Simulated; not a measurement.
Sg6+, configuration [Rn] 5f13 7s1 (not the ground configuration). Method: scalar-relativistic Kohn-Sham, r2SCAN, spin-polarised, spherical densities, finite nucleus; open shells are filled with parallel spins first (spin-orbit coupling, left out, can overturn this in heavy ions); meta-GGA in the generalised Kohn-Sham scheme; Fermi nuclear charge, rms radius 5.97 fm (estimated from 0.836 A^(1/3) + 0.57 fm); computed with a radial shooting solver on a logarithmic mesh with Libxc functionals.

Normalised radial functions P(r) = r R(r), r in bohr:

r	5f down	7s up	7s down
0.00101	0.0000	0.0572	0.0586
0.001369	0.0000	0.0658	0.0675
0.001856	0.0000	0.0741	0.0760
0.002515	0.0000	0.0807	0.0828
0.003409	0.0000	0.0839	0.0860
0.00462	0.0000	0.0807	0.0827
0.006261	0.0001	0.0678	0.0695
0.008486	0.0002	0.0417	0.0427
0.0115	0.0006	0.0008	0.0008
0.01559	0.0019	-0.0510	-0.0523
0.02112	0.0052	-0.1000	-0.1026
0.02863	0.0141	-0.1203	-0.1234
0.0388	0.0361	-0.0815	-0.0835
0.05258	0.0855	0.0238	0.0245
0.07127	0.1837	0.1408	0.1444
0.09658	0.3458	0.1515	0.1553
0.1309	0.5452	-0.0141	-0.0145
0.1774	0.6698	-0.2106	-0.2160
0.2404	0.5367	-0.1450	-0.1485
0.3258	0.0383	0.1840	0.1889
0.4416	-0.6586	0.2991	0.3062
0.5985	-1.1470	-0.0826	-0.0863
0.8111	-1.1550	-0.4632	-0.4748
1.099	-0.8132	-0.2367	-0.2372
1.49	-0.4136	0.4254	0.4401
2.019	-0.1438	0.8300	0.8233
2.736	-0.0302	0.6379	0.6306
3.709	-0.0031	0.2321	0.2409
5.026	-0.0001	0.0357	0.0421
6.812	0.0000	0.0019	0.0028

5f down: eigenvalue -108.28 eV, 1 radial node at r = 0.332 bohr, <r> = 0.833 bohr, 90 % of the charge inside 1.27 bohr. 7s up: eigenvalue -63.541 eV, 6 radial nodes at r = 0.0116, 0.0496, 0.128, 0.278, 0.570, 1.23 bohr, <r> = 2.21 bohr, 90 % of the charge inside 3.07 bohr. 7s down (empty): eigenvalue -60.273 eV, 6 radial nodes at r = 0.0116, 0.0496, 0.128, 0.278, 0.569, 1.23 bohr, <r> = 2.21 bohr, 90 % of the charge inside 3.09 bohr.

Timing: the calculation behind this took 0.31 s of wall time on one thread (processor not recorded).
